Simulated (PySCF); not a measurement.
Bonding in [Cu(C2H2)2]+

[Cu(C2H2)2]+, C4H4Cu (charge +1 and singlet state).
Z-matrix (Å and degrees, PBE0-D3(BJ)/def2-SVP geometry), rows numbered from 1:
```
Cu
C   1  2.0782
C   2  1.2280  1   73.02
H   2  1.0847  1  116.76  3   179.96
H   3  1.0847  1  117.04  2   179.94
C   1  2.0804  2  155.71  3  -134.11
C   6  1.2281  1   72.78  2  -133.63
H   6  1.0847  1  117.01  7  -179.70
H   7  1.0847  1  116.88  6  -179.73
```

Bond orders from the PBE0/pcSseg-1 (pcSseg-2 on Cu) density (PySCF). Isolated species at its PBE0-D3(BJ)/def2-SVP geometry, gas phase.

**Question.** Give the Mayer order of every bond, beside its length.

**Answer.** 
```
  bond  length (Å)  Mayer order
Cu1–C2       2.078        0.463
Cu1–C3       2.082        0.462
Cu1–C6       2.080        0.463
Cu1–C7       2.079        0.463
 C2–C3       1.228        2.142
 C2–H4       1.085        1.014
 C3–H5       1.085        1.015
 C6–C7       1.228        2.142
 C6–H8       1.085        1.014
 C7–H9       1.085        1.014
```

**Question.** Sum the orders of all bonds at each heavy atom with more than one neighbour.

**Answer.** Cu1 1.851, C2 3.619, C3 3.619, C6 3.619, C7 3.619. Orders between atoms that aren't bonded are not in these sums.

For a closed shell the Mayer order of atoms A and B is Σ (PS)μν (PS)νμ over the basis functions μ on A and ν on B, with P the density and S the overlap matrix.

Timing: the PBE0/pcSseg-1 Cu:pcSseg-2 NMR shielding run behind this (9 atoms in its input) needed 23 s (wall time) on one thread of Arm Neoverse V1, with a peak memory of 0.9 GiB. The host was shared, so the time is rough.
